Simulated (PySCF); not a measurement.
The numbers below are computed, except where a source is named.
# Ge4H9O

Ge4H9O is a small molecule (built as: Ge site whose three back bonds go to GeH3, GeH3, OGeH3), neutral, doublet. The structure, one conformer, was relaxed in the gas phase by PBE0-D3(BJ)/def2-SVP. No frequency run checks that it is a minimum.

SMILES: [GeH3][O][Ge]([GeH3])[GeH3]

```csv
atom,x (Å),y (Å),z (Å)
Ge1,0.984,-0.075,-0.036
Ge2,-0.347,-1.443,-1.588
Ge3,1.427,-1.153,2.114
O4,0.049,1.380,0.434
Ge5,-0.999,2.454,-0.526
H6,-1.782,-1.668,-1.068
H7,-0.427,-0.779,-2.976
H8,0.357,-2.806,-1.734
H9,2.225,-0.193,3.014
H10,0.107,-1.525,2.822
H11,2.252,-2.434,1.885
H12,-0.120,3.411,-1.354
H13,-1.875,1.593,-1.460
H14,-1.858,3.224,0.487
```

EPR values by unrestricted B3LYP, IGLO-III on O, def2-TZVP-core on Ge, pcH-1 on H (-core: s and p functions uncontracted, three tight s functions added).

Problem. Predict g and the largest hyperfine couplings. Where does the spin sit?

Solution. g = 1.9954, 2.0030, 2.0282. The spin sits on Ge1 (73 %, bonded to 2 Ge + 1 O) by Mulliken populations.
```
atom  isotope  isotropic (MHz)  dipolar, principal values (MHz)
 Ge1     73Ge           -181.4                -54.1, 26.9, 27.2
 H10       1H             70.2                  -2.0, -0.2, 2.2
  H6       1H             69.9                  -2.0, -0.2, 2.2
  O4      17O            -15.5                -35.7, 17.3, 18.4
 Ge2     73Ge            -33.4                   -8.4, 3.6, 4.8
 Ge3     73Ge            -31.8                   -8.2, 3.6, 4.6
```

Problem. How do the isotropic couplings move with BHandHLYP?

Solution. Ge1 -181.4 to -198.5 MHz, H10 70.2 to 68.5 MHz, H6 69.9 to 68.5 MHz, O4 -15.5 to -21.3 MHz.

Hyperfine couplings lack scalar relativity, which matters from Cu on.

The 2 runs behind this took 41 min in all, one thread each of Arm Neoverse V2 on a shared host, launched as `OMP_NUM_THREADS=1 python cluster_run.py task.json out`.
